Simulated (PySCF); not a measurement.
**What settings do to a single point of [Bi(NC)3]2+**

The sound run of [Bi(NC)3]2+ (singlet) uses PySCF 2.14.0, RKS BP86, Bi def2-SVP with ECP60, N def2-SVP, C def2-SVP; non-relativistic Hamiltonian with scalar-relativistic core potentials where named; density fitting; no spin-orbit coupling, grid (50, 194), threshold 1e-8 Eh and 55 cycles, at the relaxed geometry:

```xyz
7

Bi    0.0000    0.0000    0.0000
N     2.2739    0.0000    0.0000
C     3.4735    0.0000    0.0000
N    -1.1369    1.9693    0.0000
C    -1.7367    3.0082    0.0000
N    -1.1370   -1.9693    0.0000
C    -1.7368   -3.0081    0.0000
```

There Bi1 has a Mulliken charge of 1.67 e and the dipole about the centre of mass is 0.00 D. Each run below changes one thing and starts from free metal ions and neutral atoms unless it says otherwise; with 55 cycles, smearing, a level shift and second-order steps follow where DIIS fails, and their cycles count. Energy shifts count from the sound run.

```tsv
change	outcome	cycles	energy shift (eV)	largest force component (eV/Å)	charge on Bi1 (e)	dipole about the centre of mass (D)
threshold 1e-05	converged	32	0.0009	0.12	1.67	0.24
N2 put 0.5 Å from Bi1, limit 87 cycles	not converged	87	–	–	–	–
```

Question: How does the run with this change end: all coordinates × 1.05?

Answer: outcome converged, cycles 116, energy shift (eV) 0.67, largest force component (eV/Å) 4.91, charge on Bi1 (e) 1.65, dipole about the centre of mass (D) 0.00.

Forces carry noise of the integration grid, about 0.01 to 0.03 eV/Å.

The relaxed state isn't the lowest spin state tried at its geometry. A frequency check found unstable modes (1, the lowest at -61 cm⁻¹), so the relaxed geometry is probably a saddle point. The gap of the closed shell is small, and it wasn't tested for a lower spin-broken solution at this geometry.

Cost: 5 timed runs behind this (inputs of 7 atoms; 1 unconverged or failed) lasted 17 s to 2.5 min of wall time each (median 48 s), on 2 threads of Intel Xeon at 2.7 GHz. The hosts were shared, so the times are rough.
